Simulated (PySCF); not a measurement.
## Electric field gradients of [RuCp(CO)2(C2H2)]+ (SMILES [O+]#[C-]->[Ru+2]12345(<-[C-]#[O+])(<-[CH]#[CH]->1)<-[cH]1[cH]->2[cH]->3[cH-]->4[cH]->51)

Cartesian coordinates in Å; atom numbers follow the order of the lines, from 1:
```xyz
19

Ru    0.079    0.218   -0.406
C     0.330   -1.187    1.331
C    -0.991   -0.631    1.381
C    -0.870    0.774    1.535
C     0.526    1.106    1.551
C     1.259   -0.122    1.457
H     0.575   -2.245    1.235
H    -1.922   -1.192    1.323
H    -1.696    1.480    1.624
H     0.950    2.099    1.695
H     2.345   -0.219    1.474
C     1.645    0.543   -1.422
O     2.604    0.736   -1.995
C    -0.750    1.658   -1.315
O    -1.257    2.540   -1.818
C    -0.090   -1.518   -1.788
C    -1.221   -0.999   -1.734
H     0.694   -2.201   -2.089
H    -2.271   -0.848   -1.952
```

Total charge +1.

Level of theory for the field gradients with picture change: PBE0/pcSseg-1 (x2c-TZVPall-2c with s functions decontracted on Ru), 2c X2C, spin–orbit coupling included (SNSO), isolated molecule, finite nuclei, PBE0-D3(BJ)/def2-SVP geometry (PySCF integrals, density fitting).

Quadrupole moments (barn): 17O -0.02558.

(1) Give Vzz, the asymmetry η and eQq/h.

(2) What do the heavy atoms' gradients become without picture change?

## Answers

(1) 
```tsv
nucleus	atoms	Vzz (au)	η	eQq/h (MHz)
17O	O13/O15	-0.298	0.35	1.79
```

(2) 
```json
{"atoms": "Ru1", "with picture change": "1.233", "without": "1.242"}
```

Vzz in au. Without picture change the untransformed operator acts on decoupled orbitals, whose amplitude near the nucleus is too large.

The PySCF run behind this (19 atoms in its input) needed 14 min of wall time on one thread of Arm Neoverse V2, with a peak memory of 2.3 GiB. The host was shared with other jobs, which can slow a run.
